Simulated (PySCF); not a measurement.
Trimethyl phosphate, C₃H₉O₄P.
Structure used (PBE0-D3(BJ)/def2-SVP), in Å, numbered top down from 1:
```
atom  x, y, z in Å
C1     2.3130   -1.1520    0.0240
O2     0.9664   -1.0538   -0.4104
P3     0.0021    0.0260    0.2720
O4     0.1138    0.1582    1.7405
O5    -1.4316   -0.4001   -0.2967
C6    -2.1332   -1.4711    0.3121
O7     0.3145    1.3438   -0.5783
C8    -0.2036    2.5908   -0.1455
H9     2.9276   -0.3697   -0.4486
H10    2.3776   -1.0561    1.1187
H11    2.6857   -2.1381   -0.2831
H12   -1.7385   -2.4378   -0.0385
H13   -3.1865   -1.3825    0.0163
H14   -2.0524   -1.4187    1.4089
H15   -0.1502    2.6770    0.9507
H16    0.4067    3.3783   -0.6065
H17   -1.2495    2.7058   -0.4713
```

Level: PBE0/pcSseg-1 and CAM-B3LYP/def2-SVPD in PySCF, non-relativistic, on one gas-phase PBE0-D3(BJ)/def2-SVP geometry that isn't relaxed in the solvent. The solvent is an IEF-PCM continuum (van der Waals radii × 1.2). Specific hydrogen bonds and non-electrostatic terms are outside this model.

Gas phase at PBE0/pcSseg-1: HOMO -8.34 eV, LUMO 1.35 eV, dipole 0.77 D.

Problem. What does the continuum do to the energy, the frontier levels and the dipole at PBE0/pcSseg-1 in chloroform and methanol?

Solution. 
| solvent | ε | E(solvent) − E(gas) (kJ/mol) | polarisation term (kJ/mol) | distortion of the solute (kJ/mol) | HOMO (eV) | LUMO (eV) | dipole (D) |
| --- | --- | --- | --- | --- | --- | --- | --- |
| chloroform | 4.711 | -26.05 | -28.13 | 2.08 | -8.61 | 1.31 | 0.95 |
| methanol | 32.61 | -35.02 | -38.83 | 3.81 | -8.70 | 1.27 | 1.00 |

The polarisation term is half the interaction of the solute with the surface charges that it induces; the rest is the cost of distorting the solute's density. The sum is the electrostatic part of solvation alone. From chloroform to methanol the lowering changes by a factor 1.34, Onsager's factor (ε − 1)/(2ε + 1) by 1.34 and ε itself by 6.9.

Problem. Give the dipole vector in the frame of the coordinates (D, pointing from negative to positive charge), gas and methanol.

Solution. Gas (-0.05, -0.14, -0.76), solvent (-0.06, -0.17, -0.98). Its length changes by +29 % and its direction by less than 1°.

Problem. Which Mulliken charges (PBE0/pcSseg-1) respond most in chloroform (means over atoms taken as equivalent)?

Solution. 
```json
{"atoms": "O4", "environment": "phosphoryl oxygen", "gas (e)": "-0.621", "solvent (e)": "-0.657", "change": "-0.036"}
{"atoms": "P3", "environment": "phosphoryl phosphorus", "gas (e)": "+1.354", "solvent (e)": "+1.370", "change": "+0.016"}
{"atoms": "O2/O5/O7", "environment": "oxygen bonded to C and P", "gas (e)": "-0.579", "solvent (e)": "-0.589", "change": "-0.010"}
{"atoms": "H9 (×9)", "environment": "methyl hydrogen", "gas (e)": "+0.126", "solvent (e)": "+0.133", "change": "+0.007"}
{"atoms": "C1/C6/C8", "environment": "methoxy carbon", "gas (e)": "-0.044", "solvent (e)": "-0.049", "change": "-0.005"}
```

Problem. How do the nuclear quadrupole coupling constants eQVzz/h respond in chloroform?

Solution. 
```csv
nucleus,Q (barn),gas (MHz),solvent (MHz),η gas,η solvent
17O at O2,-0.0256,-10.50,-10.33,0.68,0.69
17O at O4,-0.0256,-4.85,-4.90,0.01,0.01
17O at O5,-0.0256,-10.52,-10.34,0.68,0.69
17O at O7,-0.0256,-10.53,-10.35,0.68,0.69
```

Gas phase at CAM-B3LYP/def2-SVPD: HOMO -9.98 eV, LUMO 1.11 eV, dipole 1.03 D.

Problem. What does the continuum do to the energy, the frontier levels and the dipole at CAM-B3LYP/def2-SVPD in chloroform?

Solution. 
| solvent | ε | E(solvent) − E(gas) (kJ/mol) | polarisation term (kJ/mol) | distortion of the solute (kJ/mol) | HOMO (eV) | LUMO (eV) | dipole (D) |
| --- | --- | --- | --- | --- | --- | --- | --- |
| chloroform | 4.711 | -25.00 | -27.41 | 2.41 | -10.20 | 1.10 | 1.25 |

Problem. How does the static polarisability (CAM-B3LYP/def2-SVPD, frozen core, with the continuum's full static response) change?

Solution. 
| medium | isotropic (au) | principal values (au) | ⟨r²⟩ of the electrons (bohr²) |
| --- | --- | --- | --- |
| gas | 73.2 | 64.0, 77.6, 78.0 | 1141.9 |
| chloroform | 86.9 | 79.2, 90.4, 90.9 | 1140.3 |

The isotropic value in chloroform is 1.19 times the gas-phase one; no cavity-field correction is applied. ⟨r²⟩ is taken about the centre of nuclear charge.

Wall times with 17 atoms in the input: PBE0/pcSseg-1 NMR shielding (3 runs), 32 to 41 s each; TDDFT CAM-B3LYP/def2-SVPD (2 runs), 75 s to 6.2 min each. They ran on one thread of Intel Xeon Platinum 8375C. The times give a sense of scale, and aren't a controlled comparison. The hosts were shared, so the times are rough.
